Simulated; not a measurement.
The numbers below are computed, except where a source is named.
Task: The mean radii <r> (bohr) of the occupied orbitals of an atom or ion are listed with their occupations. Level of theory: scalar-relativistic Kohn-Sham, Slater X-alpha with alpha = 0.687, spin-unpolarised, spherical densities, finite nucleus; Fermi nuclear charge, rms radius of each element as measured or else 0.836 A^(1/3) + 0.57 fm (a radial shooting solver on a logarithmic mesh with Libxc functionals).

orbital  occ.      <r>
1s          2  0.01240
2s          2  0.05195
2p          6  0.04927
3s          2   0.1325
3p          6   0.1373
3d         10   0.1246
4s          2   0.2635
4p          5   0.2775

Name the element and its charge.

Result: Z = 98, californium, charge +63: Cf63+ in [Ar] 3d10 4s2 4p5. The 1s radius gives Z: for a bare nucleus <r> = (2 gamma + 1)/(2Z) with gamma = sqrt(1 - (Z/c)^2), 0.01223 bohr for Z = 98, and screening makes it slightly larger (0.01240 here). The occupations add up to 35, and the charge is Z minus that.

The run behind this needed 0.09 s of wall time on one thread (processor not recorded).
